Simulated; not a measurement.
Calculated with an electronic-structure code (gas phase, PBE0-D4/def2-TZVP geometries, no zero-point term in ΔE). CCSD(T)/CBS is the MP2 limit (def2-TZVPP, def2-QZVPP) plus CCSD(T) − MP2 in def2-TZVPP, frozen cores. Functionals use def2-TZVPP. B3LYP here is the variant with VWN-RPA as its local correlation; programs differ in this. One conformer a species, not always the lowest.

Consider the substitution at a C–B bond: `CBNCO` + `[NH2][AlH][SiH2]S` → `CS[SiH2][AlH][NH2]` + `BNCO`.

`CBNCO`:

Cartesian coordinates in Å:
```
C 0.378 1.808 1.161
B 0.318 0.796 -0.034
N -0.465 -0.357 0.007
C -0.573 -1.351 -1.023
O -0.038 -2.593 -0.642
H 1.410 1.929 1.507
H -0.236 1.527 2.021
H 0.063 2.803 0.831
H 0.953 0.978 -1.040
H -1.005 -0.573 0.833
H -1.620 -1.555 -1.260
H -0.081 -0.950 -1.916
H 0.895 -2.463 -0.446
```

`[NH2][AlH][SiH2]S`:

Z-matrix (Å, degrees):
```
Si
Al 1 2.448
S 1 2.162 2 107.2
H 1 1.493 2 115.2 3 123.3
H 1 1.490 2 113.7 3 -113.3
N 2 1.766 1 119.8 3 128.8
H 2 1.587 1 122.0 3 -48.3
H 3 1.344 1 95.3 2 46.3
H 6 1.007 2 124.9 1 1.7
H 6 1.008 2 124.9 1 -176.9
```

`CS[SiH2][AlH][NH2]`:

Z-matrix (Å, degrees):
```
C
S 1 1.814
H 1 1.092 2 111.7
H 1 1.090 2 106.9 3 118.8
H 1 1.091 2 110.9 3 -122.7
Si 2 2.151 1 99.8 3 58.2
Al 6 2.450 2 106.7 1 -62.5
H 6 1.489 2 103.8 1 177.2
H 6 1.496 2 109.4 1 62.6
N 7 1.771 6 117.2 2 80.0
H 7 1.586 6 125.4 2 -93.6
H 10 1.008 7 124.7 6 -174.8
H 10 1.007 7 125.2 6 8.9
```

`BNCO`:

Cartesian coordinates in Å:
```
B -0.617 -1.258 -0.711
N 0.367 -0.327 -0.414
C 0.163 0.972 0.168
O 0.751 1.096 1.435
H -1.758 -0.977 -0.481
H -0.301 -2.310 -1.185
H 1.340 -0.541 -0.583
H -0.918 1.149 0.195
H 0.632 1.747 -0.442
H 0.340 0.450 2.018
```

Problem. Is it downhill or uphill in electronic energy at CCSD(T)/CBS, and by how much? (Estimate.)

Solution. The program gave: Uphill: ΔE = +57.6 kJ/mol.

Problem. What do these levels give: ωB97X-V, ωB97M-V, r2SCAN, B3LYP, MP2/def2-TZVPP, SCS-MP2/def2-QZVPP? (An estimate is asked.)

Solution. The calculation gave: ωB97X-V 57.3, ωB97M-V 59.1, r2SCAN 61.1, B3LYP 61.3, MP2/def2-TZVPP 57.6, SCS-MP2/def2-QZVPP 55.6 kJ/mol.

Largest T1 diagnostic among the species: 0.013.

The D4 term adds −6.1 kJ/mol with B3LYP and −3.4 kJ/mol with PBE0; it sums over pairs of atoms, weighted by their polarisabilities, and B3LYP, whose exchange is more repulsive, gets the larger term. In def2-TZVPP, CCSD(T) changes the Hartree–Fock value by −3.7 kJ/mol (the triples alone add −2.4 kJ/mol) and MP2 changes it by −5.3 kJ/mol.

Wall-clock times of runs on species here (10 to 13 atoms): PBE0-D4/def2-TZVPP single point (4 runs), 2.1 to 5.5 s each; wB97X-V/def2-TZVPP single point (4 runs), 6 to 13 s each; wB97M-V/def2-TZVPP single point (4 runs), 8.5 to 20 s each; MP2/def2-QZVPP single point (4 runs), 21 to 48 s each; CCSD(T)/def2-TZVPP single point (4 runs), 78 s to 5.1 min each; PBE0-D4/def2-TZVP vibrational analysis (3 runs), 1.9 to 3 min each. They ran on 2 to 4 threads of various Arm Neoverse and Intel Xeon processors (where recorded). Some hosts were shared with other jobs. The program was a development build.
